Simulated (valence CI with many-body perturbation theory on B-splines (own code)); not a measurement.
# Energy levels of Sg³⁴⁺

Computed by valence CI with perturbative core correlation (CI+MBPT): four valence electrons over a frozen Dirac-Fock core [Xe] 4f14, a basis of 9 s, 9 p, 10 d, 8 f, 5 g, 3 h, 1 i functions for each j, with the one-electron correlation potential Σ1, the two-electron term Σ2, the three-electron term Σ3, Breit, model QED; selected CI, second order for the rest (own B-spline code, finite nucleus).

The last digits are not significant, and no measured levels were compared; by estimate large intervals hold to a few tenths of a per cent, small ones and those within an open d or f shell to about a per cent. The list stops below the first excitations out of the core. Only levels of the ground parity were solved; by the run's estimate the other parity begins above the list, which can be wrong where configurations are misplaced.

Levels 1 to 32 of 32, with energies above the lowest level, (5d3/2^4) J=0. "Leading %" is the weight of the configuration and term that name the level; weights of strongly mixed levels are sums over their largest components and can fall short. In the jj column 3d3/2^4 stands for four electrons in 3d with j = 3/2. Lifetimes count E1, E2, E3, M1 and M2 decay at the calculated energies, and are blank where another channel may lead or the interval is too uncertain; long ones can be off by a factor of two.

| No. | Configuration | Term | J | E (cm⁻¹) | Leading % | Lifetime | g | Second component | Leading jj |
| --- | --- | --- | --- | --- | --- | --- | --- | --- | --- |
| 1 | 5d4 | 3P | 0 | 0 | 61 |  |  | 24 % 5d4 5D | 5d3/2^4 (99 %) |
| 2 | 5d4 | 5D | 1 | 204340 | 55 | 4.91 μs | 1.498 | 45 % 5d4 3P | 5d3/2^3 5d5/2 (99 %) |
| 3 | 5d4 | 3F | 4 | 235180 | 27 |  | 1.060 | 25 % 5d4 1G | 5d3/2^3 5d5/2 (99 %) |
| 4 | 5d4 | 5D | 2 | 241050 | 27 | 772 μs | 1.187 | 20 % 5d4 1D | 5d3/2^3 5d5/2 (97 %) |
| 5 | 5d4 | 3F | 3 | 248200 | 31 | 50.8 ms | 1.105 | 20 % 5d4 3G | 5d3/2^3 5d5/2 (98 %) |
| 6 | 5d4 | 5D | 2 | 429520 | 58 | 2.91 μs | 1.328 | 14 % 5d4 3P | 5d3/2^2 5d5/2^2 (98 %) |
| 7 | 5d4 | 5D | 0 | 430180 | 67 | 2.15 μs |  | 23 % 5d4 1S | 5d3/2^2 5d5/2^2 (99 %) |
| 8 | 5d4 | 3H | 4 | 439070 | 40 | 4.87 μs | 1.142 | 33 % 5d4 5D | 5d3/2^2 5d5/2^2 (99 %) |
| 9 | 5d4 | 5D | 3 | 441430 | 48 | 4.90 μs | 1.195 | 28 % 5d4 3G | 5d3/2^2 5d5/2^2 (97 %) |
| 10 | 5d4 | 3H | 5 | 452660 | 66 | 9.89 μs | 1.087 | 34 % 5d4 3G | 5d3/2^2 5d5/2^2 (100 %) |
| 11 | 5d4 | 1I | 6 | 461880 | 55 | 6.60 ms | 1.071 | 45 % 5d4 3H | 5d3/2^2 5d5/2^2 (100 %) |
| 12 | 5d4 | 3D | 1 | 462200 | 45 | 5.26 μs | 1.048 | 38 % 5d4 3P | 5d3/2^2 5d5/2^2 (98 %) |
| 13 | 5d4 | 3F | 3 | 469250 | 45 | 7.62 μs | 1.055 | 22 % 5d4 3G | 5d3/2^2 5d5/2^2 (99 %) |
| 14 | 5d4 | 3G | 4 | 473320 | 52 | 23.6 μs | 1.036 | 40 % 5d4 1G | 5d3/2^2 5d5/2^2 (99 %) |
| 15 | 5d4 | 3F | 2 | 475500 | 34 | 15.7 μs | 1.072 | 29 % 5d4 3P | 5d3/2^2 5d5/2^2 (99 %) |
| 16 | 5d4 | 3F | 2 | 504750 | 53 | 4.39 μs | 0.971 | 28 % 5d4 3P | 5d3/2^2 5d5/2^2 (98 %) |
| 17 | 5d4 | 3F | 4 | 515720 | 64 | 16.0 μs | 1.178 | 30 % 5d4 1G | 5d3/2^2 5d5/2^2 (99 %) |
| 18 | 5d4 | 1D | 2 | 544780 | 49 | 68.1 μs | 1.094 | 25 % 5d4 3P | 5d3/2^2 5d5/2^2 (97 %) |
| 19 | 5d4 | 1S | 0 | 583730 | 53 | 15.1 μs |  | 46 % 5d4 3P | 5d3/2^2 5d5/2^2 (94 %) |
| 20 | 5d4 | 5D | 4 | 665280 | 42 | 2.39 μs | 1.182 | 23 % 5d4 3H | 5d3/2 5d5/2^3 (98 %) |
| 21 | 5d4 | 3F | 3 | 667120 | 40 | 2.14 μs | 1.227 | 35 % 5d4 5D | 5d3/2 5d5/2^3 (98 %) |
| 22 | 5d4 | 3D | 1 | 678640 | 45 | 1.76 μs | 1.048 | 30 % 5d4 3P | 5d3/2 5d5/2^3 (99 %) |
| 23 | 5d4 | 3G | 5 | 684460 | 66 | 4.27 μs | 1.140 | 34 % 5d4 3H | 5d3/2 5d5/2^3 (100 %) |
| 24 | 5d4 | 3H | 6 | 687280 | 55 | 5.14 μs | 1.089 | 44 % 5d4 1I | 5d3/2 5d5/2^3 (100 %) |
| 25 | 5d4 | 3F | 2 | 700910 | 45 | 2.77 μs | 1.060 | 36 % 5d4 3P | 5d3/2 5d5/2^3 (98 %) |
| 26 | 5d4 | 3D | 3 | 706170 | 36 | 3.65 μs | 1.089 | 29 % 5d4 1F | 5d3/2 5d5/2^3 (99 %) |
| 27 | 5d4 | 1S | 0 | 722030 | 68 | 4.65 μs |  | 26 % 5d4 3P | 5d3/2 5d5/2^3 (93 %) |
| 28 | 5d4 | 3P | 1 | 737350 | 87 | 3.08 μs | 1.395 | 10 % 5d4 3D | 5d3/2 5d5/2^3 (99 %) |
| 29 | 5d4 | 3F | 3 | 739090 | 63 | 4.25 μs | 1.060 | 34 % 5d4 1F | 5d3/2 5d5/2^3 (100 %) |
| 30 | 5d4 | 1G | 4 | 741970 | 62 | 4.00 μs | 1.055 | 24 % 5d4 3F | 5d3/2 5d5/2^3 (99 %) |
| 31 | 5d4 | 1D | 2 | 748000 | 54 | 4.28 μs | 1.122 | 27 % 5d4 3P | 5d3/2 5d5/2^3 (96 %) |
| 32 | 5d4 | 3F | 4 | 915870 | 45 | 1.73 μs | 1.174 | 21 % 5d4 1G | 5d5/2^4 (99 %) |

The ionisation energy to 5d3 4F_3/2 of the next ion comes out as 1143.8 eV (NIST: 1143 ± 5 eV (theoretical)). All 32 levels together are meant to be complete up to 927310 cm⁻¹.

The calculation behind this took 2.5 min on one thread of Intel Xeon at 2.6 GHz (Ice Lake). The host was shared with other jobs, which can slow a run.
